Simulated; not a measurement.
Results of a calculation; reference values are marked as such.
Neutral oganesson, configuration [Rn] 5f14 6d8 7s2 7p6 7d2 (a chosen configuration; the ground configuration is not known).

Code: a radial shooting solver on a logarithmic mesh with Libxc functionals. Model: Dirac Kohn-Sham, RPBE, spin-unpolarised, spherical densities, finite nucleus; open shells are shared between the two j in proportion to 2j + 1; Fermi nuclear charge, rms radius 6.14 fm (estimated from 0.836 A^(1/3) + 0.57 fm).

Energy parts (eV):
total: -1492297.26
kinetic: 2280979.71
electron-nucleus: -4269580.22
Hartree: 517698.09
exchange-correlation: -21394.83

Orbitals (lengths in bohr, moments of r in powers of bohr; r(90%) holds 90 % of the orbital's charge):
| orbital | occ. | eigenvalue (eV) | r(90%) |
|---|---|---|---|
| 1s1/2 | 2 | -221576.9 | 0.0171 |
| 2s1/2 | 2 | -46291.80 | 0.0590 |
| 2p1/2 | 2 | -45405.77 | 0.0489 |
| 2p3/2 | 4 | -30631.95 | 0.0685 |
| 3s1/2 | 2 | -12583.84 | 0.145 |
| 3p1/2 | 2 | -12090.06 | 0.137 |
| 3p3/2 | 4 | -8483.979 | 0.172 |
| 3d3/2 | 4 | -7651.483 | 0.152 |
| 3d5/2 | 6 | -7081.810 | 0.161 |
| 4s1/2 | 2 | -3716.223 | 0.299 |
| 4p1/2 | 2 | -3460.124 | 0.295 |
| 4p3/2 | 4 | -2414.201 | 0.359 |
| 4d3/2 | 4 | -2003.968 | 0.354 |
| 4d5/2 | 6 | -1846.124 | 0.370 |
| 4f5/2 | 6 | -1310.283 | 0.350 |
| 4f7/2 | 8 | -1263.046 | 0.357 |
| 5s1/2 | 2 | -1038.750 | 0.574 |
| 5p1/2 | 2 | -918.7885 | 0.583 |
| 5p3/2 | 4 | -607.6091 | 0.706 |
| 5d3/2 | 4 | -429.8001 | 0.749 |
| 5d5/2 | 6 | -387.6724 | 0.784 |
| 5f5/2 | 6 | -174.1398 | 0.899 |
| 5f7/2 | 8 | -164.3232 | 0.920 |
| 6s1/2 | 2 | -234.7100 | 1.12 |
| 6p1/2 | 2 | -187.3417 | 1.19 |
| 6p3/2 | 4 | -111.8752 | 1.47 |
| 6d3/2 | 3.2 | -53.1941 | 1.77 |
| 6d5/2 | 4.8 | -45.7442 | 1.88 |
| 7s1/2 | 2 | -37.5994 | 2.44 |
| 7p1/2 | 2 | -23.9540 | 2.77 |
| 7p3/2 | 4 | -11.8277 | 3.69 |
| 7d3/2 | 0.8 | -1.3228 | 7.76 |
| 7d5/2 | 1.2 | -0.9914 | 8.98 |

The highest occupied level is 7d5/2 at -0.991 eV. Summed over all electrons, <r^2> = 147.6 bohr^2, which gives a Langevin (diamagnetic) susceptibility term of -117 x 10^-6 cm^3/mol.

The run behind this took 0.26 s of wall time on one thread (processor not recorded).
